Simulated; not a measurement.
Reaction (formal exchange of groups at the Si–B bond): `CB[SiH](N)N` + CH₄ → `C[SiH](N)N` + `BC`

Calculated with an electronic-structure code (gas phase, PBE0-D4/def2-TZVP geometries, no zero-point term in ΔE). CBS: MP2 limit from def2 TZ/QZ plus the TZ coupled-cluster correction, frozen cores. This one scheme is used for every species. DFT in def2-TZVPP. Each species was taken in one conformer, which may not be the lowest.

`CB[SiH](N)N`:

Z-matrix (Å, degrees):
```
C
B 1 1.556
H 1 1.105 2 103.5
H 1 1.093 2 114.5 3 -113.5
H 1 1.092 2 116.2 3 116.5
Si 2 2.021 1 125.0 3 -101.6
H 2 1.204 1 117.3 3 79.4
N 6 1.730 2 112.3 1 -103.1
N 6 1.719 2 108.1 1 15.6
H 6 1.498 2 111.5 1 142.7
H 8 1.007 6 119.8 2 -90.1
H 8 1.008 6 120.5 2 55.9
H 9 1.006 6 120.7 2 25.3
H 9 1.007 6 122.1 2 177.2
```

CH₄:

Cartesian coordinates in Å:
```
C 0.000 0.000 0.000
H 0.221 0.916 0.547
H -0.250 0.245 -1.032
H -0.843 -0.508 0.467
H 0.872 -0.653 0.018
```

`C[SiH](N)N`:

Cartesian coordinates in Å:
```
C -0.840 -0.999 -0.890
Si -0.179 0.212 0.369
N 0.317 1.749 -0.204
N 1.209 -0.532 1.051
H -0.091 -1.220 -1.656
H -1.723 -0.590 -1.386
H -1.133 -1.943 -0.420
H -1.288 0.542 1.318
H 1.060 1.850 -0.875
H -0.328 2.521 -0.232
H 1.253 -1.531 1.164
H 1.743 -0.057 1.761
```

`BC`:

Z-matrix (Å, degrees):
```
C
B 1 1.548
H 1 1.091 2 115.2
H 1 1.105 2 103.3 3 -114.8
H 1 1.091 2 115.2 3 130.4
H 2 1.199 1 120.9 3 -157.0
H 2 1.199 1 120.9 3 26.7
```

| level | ΔE (kJ/mol) |
| --- | --- |
| r2SCAN | -25.6 |
| MP2/def2-QZVPP | -34.3 |

Problem. What does CCSD(T)/CBS give? (Estimate.)

Solution. The calculation gave: -28.6 kJ/mol. The listed levels differ from it by 3.0, -5.7 kJ/mol.

Largest T1 diagnostic among the species: 0.011.

From PBE to PBE0 (25 % exact exchange), in def2-TZVPP and without D4, ΔE moves by −6.7 kJ/mol. Leaving LDA and LC-ωPBE aside and taking each functional with its dispersion term where it has one, the values, not all of them listed here, spread over 17.6 kJ/mol, from ωB97M-V to PBE-D4. At CCSD(T), def2-SVP lies +5.9 kJ/mol from the extrapolated value and def2-TZVPP +0.3 kJ/mol.

CCSD(T)/CBS has its own doubt, a few kJ/mol and more with outer-core shells, so smaller differences from it don't rank the levels.

Wall-clock times of runs on species here (5 to 14 atoms): PBE0-D4/def2-TZVPP single point (4 runs), 0.25 to 2.8 s each on 2 to 4 threads; CCSD(T)/def2-SVP single point (4 runs), 0.2 to 19 s each on 2 to 4 threads; CCSD(T)/def2-QZVPP single point (2 runs), 4.8 to 6.5 s each on 2 threads, plus one NVIDIA H100 GPU for one of the runs; LC-wPBE/def2-TZVPP single point (2 runs), 1.5 to 15 s each on 2 to 4 threads; MP2/def2-QZVPP single point (2 runs), 18 to 24 s each on 4 threads; PBE0-D4/def2-TZVP vibrational analysis (4 runs), 1.7 s to 9.6 min each on 2 to 4 threads. The processor was Arm Neoverse V2 (where recorded). Some hosts and some GPUs were shared with other jobs. The program was a development build.
